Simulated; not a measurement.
`[F][Ge]([F])([Cl])[SeH]` + `F[SiH2]CS` → `SC[SiH2][SeH]` + `[F][Ge]([F])([F])[Cl]`  (redistribution)

Program: an electronic-structure code. Geometries: PBE0-D4/def2-TZVP. ΔE: electronic, gas phase. CBS: MP2 limit from def2 TZ/QZ plus the TZ coupled-cluster correction, frozen cores. DFT in def2-TZVPP. HSE06 is defined as in plane-wave codes. For Ge, Se outer-core shells are correlated without core-valence functions, which leaves a few kJ/mol of doubt a bond. Scalar relativity is left out up to krypton. One conformer a species, not always the lowest.

`[F][Ge]([F])([Cl])[SeH]`:

Cartesian coordinates in Å:
```
F -1.084 1.393 1.146
Ge -0.443 0.177 0.122
F -1.247 0.391 -1.378
Cl -1.051 -1.715 0.844
Se 1.836 0.519 -0.017
H 1.989 -0.765 -0.717
```

`F[SiH2]CS`:

```xyz
9

F     1.666    0.953   -0.398
Si    0.215    0.508   -0.915
C    -0.727   -0.179    0.538
S     0.185   -1.538    1.321
H    -0.443    1.720   -1.466
H     0.394   -0.527   -1.958
H    -1.660   -0.621    0.174
H    -0.994    0.587    1.269
H     1.363   -0.903    1.436
```

`SC[SiH2][SeH]`:

Z-matrix (Å, degrees):
```
C
Si 1 1.879
S 1 1.807 2 110.9
H 1 1.093 2 109.8 3 -123.0
H 1 1.094 2 106.4 3 120.0
Se 2 2.275 1 113.0 3 49.5
H 2 1.486 1 107.6 3 172.7
H 2 1.483 1 110.4 3 -66.8
H 3 1.344 1 97.1 2 163.9
H 6 1.470 2 93.0 1 62.5
```

`[F][Ge]([F])([F])[Cl]`:

Cartesian coordinates in Å:
```
F 1.268 -0.497 -1.044
Ge 0.028 -0.035 0.019
F -0.892 -1.419 0.371
F 0.754 0.482 1.465
Cl -1.157 1.469 -0.811
```

Is it downhill or uphill in electronic energy at CCSD(T)/CBS, and by how much? (An estimate is asked.)

The calculation gave: Uphill: ΔE = +81.1 kJ/mol.

What do these levels give: BLYP-D4, CAM-B3LYP-D4, ωB97M-V, PBE-QIDH, PBE0, r2SCAN0, HSE06, CAM-B3LYP, RPA@PBE/def2-TZVPP, MP2/def2-TZVPP, CCSD/def2-TZVPP, HF/def2-QZVPP? (An estimate is asked.)

The program gave: BLYP-D4 88.1, CAM-B3LYP-D4 86.9, ωB97M-V 82.2, PBE-QIDH 76.6, PBE0 79.7, r2SCAN0 81.1, HSE06 79.4, CAM-B3LYP 88.1, RPA@PBE/def2-TZVPP 77.1, MP2/def2-TZVPP 76.2, CCSD/def2-TZVPP 77.6, HF/def2-QZVPP 81.7 kJ/mol.

Largest T1 diagnostic among the species: 0.012.

In def2-TZVPP, CCSD(T) changes the Hartree–Fock value by −6.0 kJ/mol (the triples alone add −1.2 kJ/mol) and MP2 changes it by −6.2 kJ/mol. Leaving LDA and LC-ωPBE aside and taking each functional with its dispersion term where it has one, the values, not all of them listed here, spread over 11.6 kJ/mol, from revPBE-D4 to BLYP-D4. At CCSD(T), def2-SVP lies −16.5 kJ/mol from the extrapolated value and def2-TZVPP −4.8 kJ/mol.

Wall-clock times of runs on species here (5 to 10 atoms): revPBE-D4/def2-TZVPP single point (4 runs), 1.2 to 2.4 s each; PBE0-D4/def2-TZVPP single point (4 runs), 2 to 4.3 s each; CAM-B3LYP-D4/def2-TZVPP single point (4 runs), 2.3 to 4.5 s each; B97M-V/def2-TZVPP single point (4 runs), 3.7 to 11 s each; MP2/def2-QZVPP single point (4 runs), 11 to 27 s each; PBE0-D4/def2-TZVP vibrational analysis (4 runs), 60 s to 3.1 min each. They ran on 2 to 4 threads of AMD EPYC 7B13 or Arm Neoverse V1 (where recorded). Some hosts were shared, and the program was a development build.
